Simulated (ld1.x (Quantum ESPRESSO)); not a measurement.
# Md TM: all-electron and pseudo phase curves

```json
{
 "Element": "mendelevium",
 "Generator": "ld1.x (Quantum ESPRESSO) 7.5",
 "Type": "norm-conserving Troullier–Martins (Kleinman–Bylander form)",
 "Functional": "PBEsol",
 "Relativity": "scalar-relativistic",
 "Frozen core": "[Xe] 4f14 5d10",
 "Valence charge": "23",
 "Reference configuration": "5f13 6s2 6p6 6d0 7s1.75 7p0.25",
 "Partial waves": "6p (bound): rc 1.85 bohr; 6d (bound, empty): rc 4.20 bohr; 5f (bound): rc 0.95 bohr; 6s (bound): rc 1.15 bohr",
 "Local potential": "the s channel",
 "Core correction": "a·sin(br)/r model core, default radius (core density twice the valence density)"
}
```

Occupied shells without a wave of their own: 7p, 7s. They enter only through the test configuration that unscreens the potential, and ld1.x also counts them in the model core charge.

The phase is arctan(r·u′/u) with u = r·R(r), unwrapped; energies in Ry, scanned from -7 to 5 Ry. A pole is an energy at which the radial function vanishes at the test radius. The pseudo phase is shifted by a multiple of π to meet the all-electron one at the reference energy, and phase errors are pseudo minus all-electron; the curves can meet again beyond the range given. Levels narrower than the energy grid can be missing from the lists of poles.

For each channel, where are the poles, and over which energies does the pseudopotential scatter like the atom?

| channel | radius (bohr) | reference energy (Ry) | poles, all-electron | poles, pseudo | unbroken range about the reference energy with phases within 0.05 rad | phase error 1 Ry above the reference energy (rad) |
| --- | --- | --- | --- | --- | --- | --- |
| s | 4.55 | -4.61 | 0.00, 2.61 | -0.01, 2.55 | below -0.5 | +0.000 |
| p | 4.55 | -1.90 | -1.89, 0.77, 3.75 | -1.89, 0.76, 3.64 | below 1.8 | -0.000 |
| d | 4.55 | -0.05 | 0.15, 2.08 | 0.15, 2.25 | below 0.7 | +0.251 |
| f | 4.55 | -0.44 | -0.43, 1.56, 4.08 | -0.43, 1.56, 4.12 | not even at the reference energy | +0.002 |

ld1.x takes every shell without a wave as core, so the model core holds the 7p, 7s electrons as well and exchange and correlation see them twice. This cancels in the reference configuration, but the file is broken for other ones, and its errors say nothing about a proper core correction.

Phases in the p channel:

```
E (Ry)  all-electron  pseudo
 -7.00         1.486   1.486
 -6.48         1.483   1.483
 -5.96         1.479   1.479
 -5.44         1.474   1.474
 -4.92         1.469   1.469
 -4.40         1.463   1.463
 -3.88         1.455   1.455
 -3.36         1.446   1.446
 -2.84         1.434   1.434
 -2.32         1.416   1.416
 -1.80        -1.738  -1.738
 -1.28        -1.785  -1.785
 -0.76        -1.871  -1.871
 -0.24        -2.253  -2.256
  0.28        -4.408  -4.415
  0.80        -4.721  -4.725
  1.32        -4.863  -4.871
  1.84        -5.231  -5.306
  2.36        -7.425  -7.486
  2.88        -7.733  -7.748
  3.40        -7.819  -7.828
  3.92        -7.870  -7.881
  4.44        -7.919  -7.937
  4.96        -7.995  -8.046
```

Timing: the calculation behind this needed 3.4 s of wall time on one thread (processor not recorded).
